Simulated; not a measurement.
A set of 12 reactions (redistribution), with CCSD(T)/CBS values in kJ/mol:

```
                                                                                                                          reaction      ΔE
                                                    `[CH3][SbH][SH]` + `[NH2][GeH2][NH2]` → `[CH3][Sb]([NH2])[SH]` + `[NH2][GeH3]`    12.1
                                                         `C#[C][GaH][SH]` + `[CH3][GaH][Cl]` → `[CH3][GaH][SH]` + `C#[C][GaH][Cl]`     6.2
`[OH][Al]([OH])[OH]` + `O[B-]1(F)OC(C(F)(F)F)=CC(C(F)(F)F)=[O+]1` → `[OH][Al-]1([OH])[O]C(C(F)(F)F)=CC(C(F)(F)F)=[O+]1` + `OB(O)F`  -129.4
                                       `[GeH3][SeH]` + `Cl[Si]([SeH])([SeH])[SeH]` → `[SeH][Si]([SeH])([SeH])[SeH]` + `[Cl][GeH3]`    15.1
                                                           `[NH2][GaH][OH]` + `N[SiH](S)[GaH2]` → `[OH][GaH][GaH2]` + `N[SiH](N)S`   -47.3
                             `[OH][Al]([OH])[OH]` + `C#[C][Zr]([OH])([OH])[F]` → `C#[C][Al]([OH])[OH]` + `[OH][Zr]([OH])([OH])[F]`   -23.3
                                                        `OB[SiH2][AlH2]` + `C=C([SiH3])NC` → `C[SiH2]BO` + `C=C([SiH3])[NH][AlH2]`  -160.8
                                                       `[SiH3][GeH2][SH]` + `[NH2][SnH2][Cl]` → `N[SiH2][GeH2][SH]` + `[Cl][SnH3]`   -31.0
                                                                                     `C=CBB(C)F` + `ClBCl` → `C=CBCl` + `CB(F)BCl`   -13.1
                                     `[F][Ge]([F])([SH])[Cl]` + `F[Si](F)(F)[SiH3]` → `[F][Ge]([SiH3])([SH])[Cl]` + `F[Si](F)(F)F`  -122.6
                           `[SiH3][O][Mg][N]([SiH3])[SiH3]` + `C[O][Mg][NH2]` → `[NH2][Mg][N]([SiH3])[SiH3]` + `C[O][Mg][O][SiH3]`    -1.1
                                   `[CH3][Ga]([NH2])[OH]` + `[CH3][In]([Br])[Br]` → `[CH3][Ga]([CH3])[OH]` + `[NH2][In]([Br])[Br]`    35.1
```

Computed with an electronic-structure code on PBE0-D4/def2-TZVP structures; ΔE is electronic, products minus reactants. CCSD(T)/CBS adds triple-zeta CCSD(T) − MP2 to the extrapolated MP2 energy (def2 sets, frozen cores). This one scheme is used for every species. Functionals use def2-TZVPP. B3LYP here is the variant with VWN-RPA as its local correlation; programs differ in this. Elements past krypton have def2 core potentials. For Br, Ga, Ge, In, Mg, Sb, Se, Sn, Zr outer-core shells are correlated without core-valence functions, which leaves a few kJ/mol of doubt a bond. Scalar relativity is left out up to krypton. Each species was taken in one conformer, which may not be the lowest. Close contacts that the SMILES don't draw, and that count in the energies: Ga···S 2.70 Å in `N[SiH](S)[GaH2]`.

Task: Give the mean, mean absolute and largest difference (level minus CCSD(T)/CBS, kJ/mol) for: PBE-D4, r2SCAN-D4, B3LYP-D4, ωB97X-V, B2PLYP, PBE, PBE0, B3LYP, HF/def2-TZVPP, MP2/def2-TZVPP, SCS-MP2/def2-TZVPP, MP2/def2-QZVPP, MP2/CBS(def2), CCSD/CBS(def2). (Estimate.)

Result: Computed: 
```json
{"level": "PBE-D4", "mean": "4.3", "mean absolute": "5.7", "largest": "22.9"}
{"level": "r2SCAN-D4", "mean": "1.5", "mean absolute": "2.4", "largest": "8.4"}
{"level": "B3LYP-D4", "mean": "-0.7", "mean absolute": "3.0", "largest": "8.8"}
{"level": "ωB97X-V", "mean": "1.2", "mean absolute": "3.7", "largest": "17.4"}
{"level": "B2PLYP", "mean": "0.1", "mean absolute": "2.3", "largest": "-7.9"}
{"level": "PBE", "mean": "4.8", "mean absolute": "5.8", "largest": "24.4"}
{"level": "PBE0", "mean": "2.8", "mean absolute": "4.1", "largest": "19.8"}
{"level": "B3LYP", "mean": "0.1", "mean absolute": "4.0", "largest": "-13.0"}
{"level": "HF/def2-TZVPP", "mean": "-4.4", "mean absolute": "8.5", "largest": "-35.0"}
{"level": "MP2/def2-TZVPP", "mean": "0.5", "mean absolute": "3.0", "largest": "-9.8"}
{"level": "SCS-MP2/def2-TZVPP", "mean": "0.2", "mean absolute": "3.0", "largest": "-7.5"}
{"level": "MP2/def2-QZVPP", "mean": "-0.6", "mean absolute": "2.5", "largest": "-11.3"}
{"level": "MP2/CBS(def2)", "mean": "-1.1", "mean absolute": "2.6", "largest": "-11.8"}
{"level": "CCSD/CBS(def2)", "mean": "-1.1", "mean absolute": "1.8", "largest": "-6.6"}
```

The largest T1 diagnostic in the set is 0.017, for `C#[C][Zr]([OH])([OH])[F]` (customary mark 0.02).

CCSD(T)/CBS is a level of theory with its own doubt, and the functionals carry their triple-zeta basis error, so these figures describe this set and don't rank the functionals.

Wall-clock times of runs on species here (4 to 19 atoms): PBE-D4/def2-TZVPP single point (47 runs), 0.85 to 8.5 s each on 2 to 11 threads, plus one NVIDIA H100 GPU for 4 of the runs; B3LYP-D4/def2-TZVPP single point (47 runs), 1.3 to 26 s each on 2 to 11 threads, plus one NVIDIA H100 GPU for 4 of the runs; CCSD(T)/def2-QZVPP single point (2 runs), 5 to 6.5 s each on one NVIDIA H100 GPU, with 2 threads; wB97X-V/def2-TZVPP single point (47 runs), 2.4 to 42 s each on 2 to 11 threads, plus one NVIDIA H100 GPU for 4 of the runs; PBE0-D4/def2-TZVP relaxation (47 runs), 4.6 s to 5.4 min each on 2 to 11 threads, plus one NVIDIA H100 GPU for 7 of the runs; PBE0-D4/def2-TZVP vibrational analysis (38 runs), 13 s to 7.3 min each on 2 to 4 threads, plus one NVIDIA H100 GPU for 4 of the runs. They ran on various AMD EPYC, Arm Neoverse and Intel Xeon processors (where recorded). Some hosts and some GPUs were shared with other jobs. The program was a development build.
